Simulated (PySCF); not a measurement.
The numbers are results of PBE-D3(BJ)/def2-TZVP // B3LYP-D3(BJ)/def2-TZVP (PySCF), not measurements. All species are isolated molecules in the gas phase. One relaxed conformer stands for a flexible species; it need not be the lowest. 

Reference species (SMILES): `CC1(C)C=C1` (neutral, multiplicity 1).

```yaml
HOMO: -6.07 eV
```

Changed species: `CCC1C=C1` (C–C–C–C torsion 147°).

Predict the effect on the HOMO.

the HOMO increases by 0.04 eV, to -6.03 eV.
